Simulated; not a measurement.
The gradient vanishes at this geometry of Cl2H4Si2 (drawn as Cl[SiH2][SiH2]Cl).

```xyz
8

Cl     2.0788     1.2173    -1.1414
Si     1.1577    -0.1374     0.1168
Si    -1.1577     0.1374    -0.1167
Cl    -2.0788    -1.2182     1.1406
H      1.5942     0.1402     1.4987
H      1.5789    -1.4963    -0.2746
H     -1.5789     1.4961     0.2756
H     -1.5942    -0.1392    -1.4988
```
Charge 0, spin multiplicity 1.

Is this stationary point a minimum or a saddle point for frozen-core MP2/def2-TZVP, restricted? Give the evidence from the Hessian.

Minimum. Harmonic wavenumbers (cm⁻¹): 42, 72, 157, 356, 451, 549, 559, 580, 688, 723, 782, 873 (the lowest ones).
